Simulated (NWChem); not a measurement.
# C₂H₆BN; SMILES of its parts B.C(#N)C

```xyz
10

B      1.9279     0.1310     0.8870
H      2.3917    -1.0109     0.8650
H      2.5818     0.9150     0.1960
H      1.7629     0.5459     2.0360
C     -1.8190    -0.1234    -0.8369
C     -0.5050    -0.0272    -0.2312
N      0.5522     0.0444     0.2559
H     -2.1316    -1.1847    -0.9107
H     -1.8082     0.3130    -1.8563
H     -2.5667     0.4230    -0.2272
```
Atoms are numbered in this order, from 1.

Level: PBE-D3(BJ)/def2-SVP (NWChem), optimised geometry, unscaled harmonic frequencies. 

Task: List the harmonic frequencies with IR intensities, and the thermochemistry.

Result: 
| frequency (cm⁻¹) | IR intensity (km/mol) |
|---|---|
| 20 | 0.0 |
| 171 | 0.2 |
| 171 | 0.2 |
| 407 | 0.8 |
| 407 | 0.9 |
| 641 | 17.6 |
| 847 | 3.1 |
| 848 | 3.1 |
| 988 | 4.4 |
| 989 | 4.4 |
| 1031 | 24.3 |
| 1073 | 0.6 |
| 1074 | 0.7 |
| 1078 | 29.7 |
| 1333 | 0.1 |
| 1382 | 13.3 |
| 1382 | 13.3 |
| 2342 | 3.3 |
| 2377 | 90.6 |
| 2438 | 107.0 |
| 2439 | 107.0 |
| 2979 | 1.8 |
| 3074 | 1.2 |
| 3075 | 1.2 |

| Item | Value |
|---|---|
| zero-point energy | 46.5 kcal/mol |
| thermal correction to the enthalpy at 298.15 K (with zero-point energy) | 50.9 kcal/mol |
| heat capacity Cv | 19.1 cal/(mol K) |
| entropy at 298.15 K and 1 atm (symmetry number 3) | 73.9 cal/(mol K) |
| dipole moment | 6.80 D |

Rigid rotor and harmonic oscillator; modes under 100 cm⁻¹ make the entropy uncertain.
